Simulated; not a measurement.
Calculated with an electronic-structure code (gas phase, PBE0-D4/def2-TZVP geometries, no zero-point term in ΔE). CCSD(T)/CBS is the MP2 limit (def2-TZVPP, def2-QZVPP) plus CCSD(T) − MP2 in def2-TZVPP, frozen cores. This one scheme is used for every species. Functionals use def2-TZVPP. B3LYP here is the variant with VWN-RPA as its local correlation; programs differ in this. Each species was taken in one conformer, which may not be the lowest.

`NB(N)F` + `C[SiH2][SiH2]Cl` → `NB(F)[SiH2]Cl` + `C[SiH2]N`  (redistribution)

| level | ΔE (kJ/mol) |
| --- | --- |
| PBE0-D4 | 63.1 |
| B3LYP-D4 | 57.0 |
| PBE | 59.5 |
| HF/def2-TZVPP | 59.1 |
| SCS-MP2/def2-TZVPP | 51.3 |
| CCSD(T)/def2-TZVPP | 54.6 |
| SCS-MP2/def2-QZVPP | 51.2 |
| HF/CBS(def2) | 58.5 |

(1) What does CCSD(T)/CBS give? (Best estimate.)

Largest T1 diagnostic among the species: 0.012.

## Answers

(1) Computed: +54.6 kJ/mol. The listed levels differ from it by 8.5, 2.4, 4.9, 4.5, -3.3, 0.0, -3.4, 3.9 kJ/mol.

In def2-TZVPP, CCSD(T) changes the Hartree–Fock value by −4.5 kJ/mol (the triples alone add −1.1 kJ/mol) and MP2 changes it by −6.0 kJ/mol.

CCSD(T)/CBS has its own doubt, a few kJ/mol and more with outer-core shells, so smaller differences from it don't rank the levels.

Wall times of runs on species here (8 to 11 atoms): PBE0-D4/def2-TZVPP single point (4 runs), 1.6 to 8.5 s each on 2 to 4 threads; PBE0-D4/def2-TZVP vibrational analysis (3 runs), 55 s to 7.8 min each on 2 threads. The processor was Arm Neoverse V1 (where recorded). Some hosts were shared with other jobs. The program was a development build.
